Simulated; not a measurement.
Program: an electronic-structure code. Geometries: PBE0-D4/def2-TZVP. ΔE: electronic, gas phase. CCSD(T)/CBS adds triple-zeta CCSD(T) − MP2 to the extrapolated MP2 energy (def2 sets, frozen cores). DFT in def2-TZVPP. One conformer a species, not always the lowest.

Reaction (redistribution): `O[SiH2]C[SiH](O)F` + `O[Si](F)(F)CCl` → `O[SiH2]C[Si](O)(F)F` + `O[SiH](F)CCl`

`O[SiH2]C[SiH](O)F`:

Cartesian coordinates in Å:
```
O 0.101 -0.878 1.656
Si 0.864 -1.193 0.209
C -0.115 -0.269 -1.071
Si -0.621 1.445 -0.552
O -1.436 1.409 0.855
F 0.729 2.295 -0.414
H 0.466 -1.268 2.452
H 0.872 -2.661 -0.040
H 2.273 -0.722 0.260
H -1.024 -0.837 -1.300
H 0.475 -0.211 -1.992
H -1.466 2.148 -1.538
H -1.117 0.740 1.475
```

`O[Si](F)(F)CCl`:

```xyz
9

O    -1.172   -0.273   -1.405
Si   -0.010   -0.722   -0.379
F    -0.460   -2.101    0.241
F     1.362   -0.969   -1.126
C     0.280    0.504    0.988
Cl    0.528    2.115    0.248
H    -1.116    0.598   -1.801
H    -0.577    0.576    1.657
H     1.166    0.270    1.578
```

`O[SiH2]C[Si](O)(F)F`:

Cartesian coordinates in Å:
```
O -1.586 1.561 0.207
Si -1.622 0.065 -0.469
C 0.109 -0.453 -0.995
Si 1.331 -0.466 0.362
O 1.056 0.826 1.322
F 1.227 -1.794 1.224
F 2.835 -0.422 -0.141
H -0.866 1.700 0.831
H -2.145 -0.966 0.469
H -2.512 0.153 -1.650
H 0.068 -1.452 -1.442
H 0.452 0.241 -1.769
H 1.652 1.007 2.051
```

`O[SiH](F)CCl`:

```xyz
9

O    -0.450    1.598   -0.796
Si   -0.807    0.284    0.090
F    -1.032    0.660    1.622
C     0.598   -0.955    0.038
Cl    2.139   -0.091    0.328
H     0.444    1.941   -0.720
H    -2.070   -0.272   -0.432
H     0.675   -1.441   -0.935
H     0.504   -1.724    0.805
```

| level | ΔE (kJ/mol) |
| --- | --- |
| PBE0-D4 | -2.1 |
| ωB97X-V | -2.3 |
| ωB97M-V | -2.3 |
| B2PLYP | -2.2 |
| r2SCAN | -1.8 |
| PBE0 | -2.2 |
| HF/def2-TZVPP | -2.8 |
| HF/CBS(def2) | -2.8 |

(1) What does CCSD(T)/CBS give? (An estimate is asked.)

Largest T1 diagnostic among the species: 0.011.

## Answers

(1) The program gave: -1.7 kJ/mol. The listed levels differ from it by -0.4, -0.6, -0.6, -0.5, -0.1, -0.5, -1.1, -1.1 kJ/mol.

CCSD(T)/CBS has its own doubt, a few kJ/mol and more with outer-core shells, so smaller differences from it don't rank the levels.

Wall times of runs on species here (9 to 13 atoms): PBE0-D4/def2-TZVPP single point (4 runs), 2.6 to 6.5 s each on 2 to 4 threads, plus one NVIDIA H100 GPU for 2 of the runs; B97M-V/def2-TZVPP single point (2 runs), 8 to 9.5 s each on 4 threads; PBE0-D4/def2-TZVP relaxation (4 runs), 29 to 49 s each on 2 to 4 threads, plus one NVIDIA H100 GPU for 2 of the runs; PBE0-D4/def2-TZVP vibrational analysis (2 runs), 2 to 2.5 min each on 4 threads. They ran on AMD EPYC 7R13 or Arm Neoverse V1 (where recorded). Some hosts and some GPUs were shared, so the times are rough. The program was a development build.
